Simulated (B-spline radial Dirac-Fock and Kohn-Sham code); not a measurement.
**Binding energies of Md²⁸⁺**

System: Md²⁸⁺, 1s2 2s2 2p6 3s2 3p6 3d10 4s2 4p6 4d10 4f14 5s2 5p6 5d5; nuclear rms radius 5.8921 fm (A = 258).

Method: multi-electron Dirac-Fock with separately optimised hole states, Breit and Lamb-shift corrections added in first order. Computed with an atomic code on a B-spline grid. The model has no electron correlation. Energies are counted from the vacuum level.

All terms are in eV, carry their sign (relaxation lowers the binding energy) and add up to the binding energy; ⟨r⟩ is the mean radius of the orbital in the initial state.

```
subshell  −ε (Koopmans)  relaxation    Gaunt  retardation  self-energy  vacuum polarisation  binding energy  ⟨r⟩ (bohr)
       K       147456.7     -100.35  -741.88        72.46      -505.12               146.17        146328.0       0.012
      L1        29409.3      -54.44   -95.61         7.78       -88.48                25.16         29203.7       0.049
      L2        28459.3      -61.06  -159.22        13.77       -12.40                 4.20         28244.6       0.039
      L3        22295.1      -52.79   -95.31        23.96        -8.26                -0.70         22162.0       0.050
      M1         8305.3      -26.16   -20.13         1.75       -20.82                 6.00          8246.0       0.127
      M2         7870.1      -27.98   -32.85         2.27        -3.50                 1.12          7809.2       0.119
      M3         6400.5      -23.67   -19.22         5.07        -2.30                -0.22          6360.2       0.139
      M4         5731.0      -27.59   -14.68         1.51         1.19                -0.25               ?       0.120
      M5         5452.8      -26.23   -10.49         1.65         0.51                -0.23          5418.0       0.125
      N1         2823.7       -8.03    -5.24         0.48        -5.79                 1.68          2806.8       0.273
      N2         2620.0       -8.30    -8.46         0.58        -0.87                 0.30          2603.2       0.270
      N3         2210.6       -6.43    -4.59         1.34        -0.56                -0.08          2200.3       0.307
      N4         1890.9       -6.96    -2.96         0.28         0.37                -0.08          1881.6       0.300
      N5         1817.8       -6.43    -1.91         0.33         0.19                -0.07          1809.9       0.311
      N6         1399.1       -7.51    -0.52        -0.05         0.35                -0.06          1391.3       0.292
      N7         1378.7       -7.22    -0.02        -0.04         0.28                -0.06          1371.6       0.297
      O1         1200.5       -1.25    -1.60         0.15        -1.73                 0.50          1196.6       0.538
      O2         1107.8       -1.25    -2.43         0.16        -0.24                 0.09          1104.1       0.548
      O3          986.3       -0.91    -1.33         0.41        -0.15                -0.03           984.3       0.608
    O4,5          838.2       -0.78    -0.61         0.10         0.08                -0.02           837.0       0.650
```

Task: Which binding energy belongs in the row of M4?

Result: 5691.2 eV, the sum of the terms in that row (to rounding).

For the deepest level, K (1s), the Breit terms make up -0.457 % of the binding energy, QED -0.245 % and orbital relaxation -0.069 %.

Spin-orbit splittings: 2p 6082.6 eV, 3p 1449.0 eV, 3d 273.2 eV, 4p 403.0 eV, 4d 71.66 eV, 4f 19.65 eV, 5p 119.8 eV.

Going to the tabulated ground configuration of the next ion removes an electron from O4,5 (5d), computed at 837.0 eV. NIST lists 828 ± 4 eV as the ionisation energy of this species (theoretical), -9.01 eV from the computed value. Where a p, d or f shell is open in either ion the computed value averages over both j values and all terms, while the table refers to the lowest levels; that difference holds spin-orbit splitting (largest in heavy or highly charged ions), term energies where several electrons share open shells, and correlation, and it can reach 10 % or more.
